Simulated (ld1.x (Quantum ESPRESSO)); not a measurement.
# lead: excitation energies, all-electron against PAW

Pb, PAW, made with ld1.x (Quantum ESPRESSO) 7.5 (PBE, fully relativistic). Core [Xe] 4f14, reference 5d10 6s2 6p2. Waves: 6s (bound): rcut 1.75, rcutus 2.10 bohr; 6s channel at 0.05 Ry: rcut 1.75, rcutus 2.10 bohr; 6p (bound): rcut 1.75, rcutus 2.25 bohr; 6p channel at 0.4 Ry: rcut 1.75, rcutus 2.25 bohr; 5d (bound): rcut 1.80, rcutus 2.15 bohr; 5d channel at 0.15 Ry: rcut 1.80, rcutus 2.15 bohr. Local part: all-electron potential smoothed inside 1.26 bohr (lloc = -1). Core correction: Bessel-smoothed model core inside 1.95 bohr. Augmentation charge: GAUSS, radius 1.65 bohr.

Open shells are filled in proportion to 2j + 1 (rel_dist='average').

Energies are relative to the spin-unpolarised reference configuration 5d10 6s2 6p2; without spin polarisation the order of configurations can differ from experiment. Not all tests gave a result: test run stopped at test 6 of 7 (negative rho).

```
valence configuration  charge  ΔE all-electron (eV)  error AE − PS (meV)
         5d10 6s2 6p1      +1                 6.698                 +0.4
         5d10 6s2 6p0      +2                20.303                 +4.1
         5d10 6s1 6p0      +3                52.710                  +23
         5d10 6s0 6p4       0                17.479                 -0.3
         5d10 6s1 6p2      +1                16.050                 +2.4
```

The ghost test of this file was not conclusive.

The run behind this took 3.5 s on one thread (processor not recorded).
